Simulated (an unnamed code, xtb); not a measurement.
One start relaxed at several levels (xtb for GFN2-xTB, else the unnamed code in def2-TZVP; correlated levels with the program's default frozen cores; the unnamed code runs restricted): ClH5OSi2 (intended: SMILES O[Si@@H]([SiH3])Cl), torsions set: H5-O1-Si2-Cl4 = -60 deg, Cl4-Si2-Si3-H7 = 60 deg.

```xyz
9

O     -1.8031     0.5698    -0.6279
Si    -0.5636     0.2536     0.5162
Si     1.2006    -0.6403    -0.5214
Cl     0.0085     2.0446     1.4366
H     -2.5401     0.9626    -0.0958
H     -1.0600    -0.6840     1.5347
H      2.2602    -0.9073     0.4623
H      0.8005    -1.8989    -1.1676
H      1.6971     0.3000    -1.5369
```
Charge 0, spin multiplicity 1.

MP2 started from a stationary point reached with PBE0/def2-TZVP. Bonds are judged by distance (1.2 times the sum of covalent radii, 1.32 for bridging hydrogen, 1.5 where pieces are held stiffly; atoms across a flat four-ring of two O, N, S or halogen bridges, and doubly bridged s-block atoms, are not joined).

```csv
level,first stationary point,lowering from it (kcal/mol),final structure,point group,Cl–Si bonds (Å),O–Si bonds (Å),Si–Si bonds (Å),lowest mode (cm⁻¹),"rough cost (core-s, shared machine)"
GFN2-xTB,minimum,0.0,same bonds,C1,2.046,1.625,2.303,29,-
PBE,minimum,0.0,same bonds,C1,2.085,1.659,2.347,88,200
PBE0,minimum,0.0,same bonds,C1,2.068,1.640,2.337,91,300
MP2,minimum,0.0,same bonds,C1,2.068,___,___,96,700 (from a pre-relaxed start)
```

### Question
Estimate the withheld MP2 entries.

### Answer

- MP2, O–Si bonds (Å): 1.645
- MP2, Si–Si bonds (Å): 2.341
